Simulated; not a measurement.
The helium ion He+, configuration 1s1.

All-electron calculation, scalar-relativistic Kohn-Sham, exchange-only B88, spin-polarised, spherical densities, finite nucleus; open shells are filled with parallel spins first; Gaussian nuclear charge, rms radius 1.6755 fm. Program: a radial shooting solver on a logarithmic mesh with Libxc functionals.

Energy parts (hartree):
total: -1.99524
kinetic: 1.99546
electron-nucleus: -3.99491
Hartree: 0.62011
exchange: -0.61590

Orbitals (lengths in bohr, moments of r in powers of bohr; <r^-3> diverges for s and p1/2; r(max) is where P^2 peaks):
orbital  occ.  eigenvalue (hartree)  <1/r>  <r^4>  <r^-3>  r(max)
1s up       1              -1.53963  1.997  1.558       -  0.4950

The highest occupied level is 1s up at -41.896 eV. For comparison, the ionisation energy in NIST's Atomic Spectra Database is 54.418 eV (theoretical). In exact Kohn-Sham theory the highest level is minus the ionisation energy, but local and semilocal functionals leave it too shallow, through self-interaction and a potential that decays too fast; potentials with the right tail come closer. Spin moment in Bohr magnetons: 1. The spin density at the nucleus is 2.620 e/bohr^3 (1s 2.620). The density falls to 0.001 e/bohr^3 at r = 1.99 bohr.

Timing: the calculation behind this took 0.23 s on one thread (processor not recorded).
